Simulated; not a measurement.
Md99+, 2 electrons, occupied as [He].

Method: Dirac Kohn-Sham, BLYP, spin-unpolarised, spherical densities, finite nucleus; Fermi nuclear charge, rms radius 5.89 fm (estimated from 0.836 A^(1/3) + 0.57 fm); computed with a radial shooting solver on a logarithmic mesh with Libxc functionals.

Energy parts (hartree):
| part | energy |
|---|---|
| total | -12056.7910 |
| kinetic | 17530.1268 |
| electron-nucleus | -29667.1264 |
| Hartree | 164.7828 |
| exchange-correlation | -84.5742 |

Orbitals (lengths in bohr, moments of r in powers of bohr; <r^-3> diverges for s and p1/2):
orbital  occ.  eigenvalue (hartree)  <r^-3>      <r^2>  small-component weight
1s1/2       2             -5957.027       -  0.0001967                1.60e-01

The highest occupied level is 1s1/2 at -162099 eV. Summed over all electrons, <r^2> = 0.0003934 bohr^2, which gives a Langevin (diamagnetic) susceptibility term of -0.000312 x 10^-6 cm^3/mol.

Time and hardware: the run behind this took 0.01 s of wall time on one thread (processor not recorded).
